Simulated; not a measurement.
Reactions of H₄SeSi, SMILES `[SiH3][SeH]`.

Calculated with an electronic-structure code (gas phase, PBE0-D4/def2-TZVP geometries, no zero-point term in ΔE). CCSD(T)/CBS is the MP2 limit (def2-TZVPP, def2-QZVPP) plus CCSD(T) − MP2 in def2-TZVPP, frozen cores. This one scheme is used for every species, atoms too. Functionals use def2-TZVPP. No spin–orbit coupling; open shells (•) take unrestricted orbitals. Spin–orbit coupling would lower the free atoms: a little for Si; clearly for Se. For Ga, Se outer-core shells are correlated without core-valence functions, so the limit isn't a true one: a few kJ/mol of doubt a bond, and 10 to 20 or more in all where bonds break to atoms. Scalar relativity is left out up to krypton. Each species was taken in one conformer, which may not be the lowest.

| reaction | ωB97X-V (eV) | PBE-D4 (eV) | CCSD(T)/CBS(def2) (eV) |
| --- | --- | --- | --- |
| `[SiH3][SeH]` + `NC(O)O` → `NC(O)O[SiH3]` + H₂Se | -0.26 | -0.11 | -0.23 |
| `[SiH3][SeH]` + `NC(O)=S` → `NC(=S)[SeH]` + `O[SiH3]` | 0.11 | 0.09 | -0.04 |
| `[SiH3][SeH]` + `N=[C](O)[GaH2]` → `O/[C]([GaH2])=N/[SiH3]` + H₂Se | -0.02 | -0.01 | -0.03 |
| `[SiH3][SeH]` + `CSCS` → `CSCS[SiH3]` + H₂Se | 0.01 | -0.02 | 0.01 |
| `[SiH3][SeH]` + `CO[Si](C)(N)O` → `CO[Si](N)(O)[SiH3]` + `C[SeH]` | 1.23 | 1.11 | 1.29 |
| `[SiH3][SeH]` + `O[SiH3]` → `O[SiH2][SeH]` + SiH₄ | -0.13 | -0.16 | -0.13 |
| `[SiH3][SeH]` + `N[SiH](O)S` → `N[SiH](O)S[SiH3]` + H₂Se | -0.05 | -0.05 | -0.04 |
| `[SiH3][SeH]` → 4 H• + Se• + Si• | 16.99 | 16.63 | 16.97 |

Largest T1 diagnostic: 0.016, for `NC(O)=S`.

Wall-clock times of runs on species here (3 to 15 atoms): PBE-D4/def2-TZVPP single point (18 runs), 0.6 to 7 s each on 2 to 4 threads, plus one NVIDIA H100 GPU for 2 of the runs; PBE0-D4/def2-TZVP vibrational analysis (14 runs), 4.5 s to 3.7 min each on 2 to 4 threads. They ran on various AMD EPYC and Arm Neoverse processors (where recorded). Some hosts and some GPUs were shared with other jobs. The program was a development build.
